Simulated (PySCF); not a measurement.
Stepwise substitution at one centre (In F-N(CH3)2). Gas-phase values, no solvent. One relaxed conformer stands for each flexible species; it need not be the lowest. Strings in code marks are SMILES.

Level of theory: CAM-B3LYP-D3(BJ)/def2-TZVP // CAM-B3LYP-D3(BJ)/def2-SVP run with PySCF. Excitations are Tamm–Dancoff values on a coarser integration grid. The basis has no diffuse functions, so Rydberg states are missing or too high.

```csv
species,S1 excitation (TDA) (eV),HOMO (eV),S1–T1 gap (TDA) (eV)
0 of 3 F replaced by N(CH3)2,6.30,?,0.74
1 of 3 F replaced by N(CH3)2 (`C[N](C)[In]([F])[F]` (C–N–In–F torsion 180°)),3.49,-8.19,0.50
"2 of 3 F replaced by N(CH3)2 (`C[N](C)[In]([F])[N](C)C` (C–N–In–F torsion 180°, F–In–N–C torsion 180°))",3.66,-7.35,0.43
3 of 3 F replaced by N(CH3)2 (`C[N](C)[In]([N](C)C)[N](C)C`),4.04,?,?
```

Some entries are withheld; supply them.


- 0 of 3 F replaced by N(CH3)2, HOMO (eV): -12.73
- 3 of 3 F replaced by N(CH3)2 (`C[N](C)[In]([N](C)C)[N](C)C`), HOMO (eV): -6.97
- 3 of 3 F replaced by N(CH3)2 (`C[N](C)[In]([N](C)C)[N](C)C`), S1–T1 gap (TDA) (eV): 0.40
